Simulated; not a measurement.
Neutral radon, configuration [Rn] (the NIST ground configuration). Method: scalar-relativistic Kohn-Sham, HCTH/407, spin-unpolarised, spherical densities, finite nucleus; Fermi nuclear charge, rms radius 5.6915 fm; computed with a radial shooting solver on a logarithmic mesh with Libxc functionals.

Unscreened Slater integrals over Kohn-Sham orbitals (cm^-1).

integral    value
F0(6p,6p)   80456
F2(6p,6p)   43011
F0(6p,6s)   90409
G1(6p,6s)   54386
F0(6p,5d)  100490
F2(6p,5d)   30487
G1(6p,5d)  9955.3
G3(6p,5d)  8894.1
F0(6p,5p)  102660
F2(6p,5p)   24393
G0(6p,5p)  3965.4
G2(6p,5p)  5398.8
F0(6s,6s)  106500
F0(6s,5d)  126600
G2(6s,5d)   23404
F0(6s,5p)  130870
G1(6s,5p)   10362
F0(5d,5d)  184550
F2(5d,5d)   97410
F4(5d,5d)   65736
F0(5d,5p)  202080
F2(5d,5p)  104250
G1(5d,5p)  128690
G3(5d,5p)   80693
F0(5p,5p)  226920
F2(5p,5p)  122600

Timing: the calculation behind this took 0.16 s (wall time) on one thread (processor not recorded).
